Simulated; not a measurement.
Species: I3+. Configuration: [Kr] 4d10 5s2 5p1.5 4f0.5 (fractional occupations, a model configuration).

All-electron calculation, Dirac Kohn-Sham, LDA (Slater exchange, Perdew-Zunger correlation), spin-unpolarised, spherical densities, point nucleus; open shells are shared between the two j in proportion to 2j + 1. Program: a radial shooting solver on a logarithmic mesh with Libxc functionals.

Energy parts (hartree):
total: -7110.60266
kinetic: 7535.43266
electron-nucleus: -17227.78635
Hartree: 2756.44663
exchange-correlation: -174.69560

Orbitals (lengths in bohr, moments of r in powers of bohr; r(max) is where P^2 peaks; r(90%) holds 90 % of the orbital's charge):
| orbital | occ. | eigenvalue (hartree) | r(max) | r(90%) | <1/r> |
|---|---|---|---|---|---|
| 1s1/2 | 2 | -1211.183 | 0.01755 | 0.0490 | 56.79 |
| 2s1/2 | 2 | -188.1396 | 0.09935 | 0.181 | 13.25 |
| 2p1/2 | 2 | -176.6868 | 0.07614 | 0.162 | 13.24 |
| 2p3/2 | 4 | -165.7226 | 0.08094 | 0.169 | 12.21 |
| 3s1/2 | 2 | -38.92162 | 0.2862 | 0.462 | 4.723 |
| 3p1/2 | 2 | -34.17798 | 0.2724 | 0.458 | 4.637 |
| 3p3/2 | 4 | -32.11506 | 0.2832 | 0.474 | 4.383 |
| 3d3/2 | 4 | -23.72553 | 0.2297 | 0.451 | 4.240 |
| 3d5/2 | 6 | -23.29118 | 0.2328 | 0.456 | 4.174 |
| 4s1/2 | 2 | -7.81281 | 0.6804 | 1.07 | 1.906 |
| 4p1/2 | 2 | -6.15494 | 0.6979 | 1.13 | 1.796 |
| 4p3/2 | 4 | -5.74858 | 0.7226 | 1.17 | 1.712 |
| 4d3/2 | 4 | -3.07757 | 0.7725 | 1.39 | 1.461 |
| 4d5/2 | 6 | -3.01369 | 0.7812 | 1.40 | 1.440 |
| 5s1/2 | 2 | -1.73498 | 1.647 | 2.62 | 0.7197 |
| 5p1/2 | 0.5 | -1.32342 | 1.833 | 2.98 | 0.6317 |
| 5p3/2 | 1 | -1.26858 | 1.900 | 3.07 | 0.6079 |
| 5d3/2 | 0 | -0.72377 | 2.535 | 4.22 | 0.4429 |
| 5d5/2 | 0 | -0.71764 | 2.560 | 4.26 | 0.4391 |
| 6s1/2 | 0 | -0.65834 | 3.711 | 5.48 | 0.3355 |
| 4f5/2 | 0.214286 | -0.50960 | 1.862 | 4.21 | 0.5637 |
| 4f7/2 | 0.285714 | -0.50819 | 1.884 | 4.23 | 0.5594 |

The highest occupied level is 4f7/2 at -13.829 eV. The configuration is held as typed, so some empty levels lie below it. The density falls to 0.001 e/bohr^3 at r = 3.76 bohr.

Run on one thread of a shared host, so times are rough (Arm Neoverse V2): 0.16 s of CPU time, 0.16 s wall, 14 iterations on 2546 mesh points.
